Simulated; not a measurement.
Abridged output of a molecular run:

```
Functional definition: HF
1560 factors; integrals over basis functions are off by at most 1.1e-3 eV
mean field evaluation 1: about -12739.8274 eV, gradient 3.5e1 eV
mean field evaluation 2: about -12740.0819 eV, gradient 3.5e1 eV
mean field evaluation 4: about -12743.6091 eV, gradient 4.7e0 eV
mean field evaluation 8: about -12743.6854 eV, gradient 3.1e-1 eV
mean field -12743.68596889 eV, -468.3218213762 hartree, gradient 3.2e-6 eV, S^2 0.000000; 0 other end points of the search recorded, 0 dependent functions left out; unrestricted orbitals would lower it
9 core orbitals not correlated: weight in the atoms' cores, before any rotation towards them, 1.000 or more for the frozen orbitals, at most 0.000 for the correlated occupied ones
reference -12743.68596889 eV, -468.3218213762 hartree; 14, 14 occupied and 241, 241 virtual orbitals, 1560 factors
second order -21.38097261 eV of doubles, -0.00000000 eV of singles
cycle   1  -22.03798754 eV  change   -6.6e-1 eV  update   1.1e-1
cycle   2  -22.64431275 eV  change   -6.1e-1 eV  update   3.5e-2
cycle   3  -22.78428388 eV  change   -1.4e-1 eV  update   1.9e-2
cycle   4  -22.77260146 eV  change    1.2e-2 eV  update   5.0e-3
cycle   5  -22.77061258 eV  change    2.0e-3 eV  update   2.4e-3
cycle   6  -22.77132143 eV  change   -7.1e-4 eV  update   7.2e-4
cycle   7  -22.77093920 eV  change    3.8e-4 eV  update   3.4e-4
cycle   8  -22.77084654 eV  change    9.3e-5 eV  update   1.3e-4
cycle   9  -22.77089624 eV  change   -5.0e-5 eV  update   5.2e-5
cycle  10  -22.77088539 eV  change    1.1e-5 eV  update   1.8e-5
perturbative correction -0.96243269 eV, -0.0353687490 hartree
Total energy: -12767.41928697 eV, -469.1940047286 hartree
```

Its atoms:

```xyz
12

C     0.443    0.988   -2.051
C    -0.081    0.253   -1.052
O    -1.154   -0.539   -1.330
B     0.540    0.332    0.350
Si   -0.148   -0.710    1.935
H     1.294    1.623   -1.852
H     0.036    0.965   -3.057
H    -1.417   -1.000   -0.527
H     1.480    1.056    0.494
H    -1.325   -1.570    1.592
H    -0.578    0.211    3.024
H     0.911   -1.609    2.473
```

**Question.** Which basis set was used?
A. def2-SVP
B. def2-TZVPP
C. cc-pV(D+d)Z
D. cc-pV(Q+d)Z

**Answer.** B. It gives 264 functions.

**Question.** Write the keys of the input that set method, charge and spin (a neutral closed shell needs none for the last two).

**Answer.** 
```yaml
correlation: {method: ccsd_t}
```

Wall-clock time of a run on this molecule (12 atoms): CCSD(T)/def2-TZVPP single point, 2.4 min. It ran on 4 threads of Arm Neoverse V1. The host was shared, so the time is rough. The program was a development build.
